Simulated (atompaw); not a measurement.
radium (Ra): PAW (atompaw) pseudisation with PBE, scalar-relativistic reference atom.

radium, PAW, made with atompaw 4.2.0.5 (PBE, scalar-relativistic). Core [Xe] 4f14 5d10, reference 6s2 6p6 6d0 7s1 7p1. Waves: 6s (bound): rc 2.35 bohr; 7s (bound): rc 2.70 bohr; 6p (bound): rc 3.00 bohr; 7p (bound): rc 3.00 bohr; 6d (bound, empty): rc 3.00 bohr; 6d channel at 1.55 Ry: rc 3.00 bohr. Local part: ultrasoft scheme with l = 3 at 1 Ry, radius 2.30 bohr. Core correction: smooth core density matched at 2.95 bohr. Augmentation charge: sinc compensation charge, radius 2.95 bohr; PAW radius 3.00 bohr; waves and projectors: custom polynom2 7 10 vanderbiltortho.

All-electron outer shells of the reference configuration (PBE, scalar-relativistic, ld1.x):

```json
{"shell": "5p", "level (eV)": "-161.02", "outermost node (bohr)": "0.43", "outermost maximum (bohr)": "0.77"}
{"shell": "5d", "level (eV)": "-70.60", "outermost node (bohr)": "0.46", "outermost maximum (bohr)": "0.88"}
{"shell": "6s", "level (eV)": "-36.36", "outermost node (bohr)": "0.86", "outermost maximum (bohr)": "1.53"}
{"shell": "6p", "level (eV)": "-17.92", "outermost node (bohr)": "0.98", "outermost maximum (bohr)": "1.84"}
{"shell": "7s", "level (eV)": "-4.02", "outermost node (bohr)": "1.99", "outermost maximum (bohr)": "4.00"}
{"shell": "6d", "level (eV)": "-2.20", "outermost node (bohr)": "1.22", "outermost maximum (bohr)": "2.89"}
{"shell": "7p", "level (eV)": "-1.61", "outermost node (bohr)": "2.54", "outermost maximum (bohr)": "5.67"}
```

Problem. Does this generation succeed?

Solution. No. atompaw 4.2.0.5 stopped with "atompaw: The overlap operator has at least one negative eigenvalue!": the overlap operator built from these waves and projectors is not positive definite.

Run time: the atompaw run behind this lasted 6.8 s of wall time on one thread (processor not recorded).
